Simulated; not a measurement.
Basis sets compared for Au(CO)Me (C₂H₃AuO). Total charge 0; singlet. Geometry PBE0-D4/def2-SVP. The program on 4 threads of Arm Neoverse V2 on a shared host; times are rough, and most runs start from earlier orbitals.

```xyz
7

Au    0.489   -0.312    0.207
C     2.044   -1.311    0.870
O     2.939   -1.888    1.253
C    -1.133    0.728   -0.483
H    -1.282    0.557   -1.561
H    -1.005    1.811   -0.325
H    -2.052    0.416    0.039
```

In the def2 sets Au takes a core potential; there is no spin–orbit coupling.

Binding counts from free atoms (Au doublet, C triplet, O triplet, H doublet) in the same basis, without a counterpoise term.

| level | functions | energy (Eh) | HOMO (eV) | LUMO (eV) | binding per atom (eV) | wall time |
| --- | --- | --- | --- | --- | --- | --- |
| PBE-D4/def2-SVP | 89 | -288.7421 | -6.36 | -2.75 | 4.23 | 0.6 s |
| PBE-D4/def2-TZVP | 151 | -288.9318 | -6.44 | -2.81 | 4.22 | 0.9 s |
| r2SCAN-D4/def2-TZVP (with forces) | 151 | -289.0413 | -6.62 | -2.63 | 4.11 | 2.3 s |
| PBE0-D4/def2-SVP | 89 | -288.6922 | -7.36 | -1.86 | 4.08 | 0.7 s |
| PBE0-D4/def2-TZVP | 151 | -288.8808 | -7.41 | -1.88 | 4.07 | 1.1 s |

Q: Estimate the rows for PBE-D4/def2-TZVPD, r2SCAN-D4/def2-TZVPD, PBE0-D4/def2-TZVPD.

A: 
```
               level  functions  energy (Eh)  HOMO (eV)  LUMO (eV)  binding per atom (eV)  wall time
   PBE-D4/def2-TZVPD        184    -288.9329      -6.45      -2.86                   4.22      1.5 s
r2SCAN-D4/def2-TZVPD        184    -289.0422      -6.63      -2.67                   4.11      2.6 s
  PBE0-D4/def2-TZVPD        184    -288.8818      -7.42      -1.92                   4.07      1.6 s
```
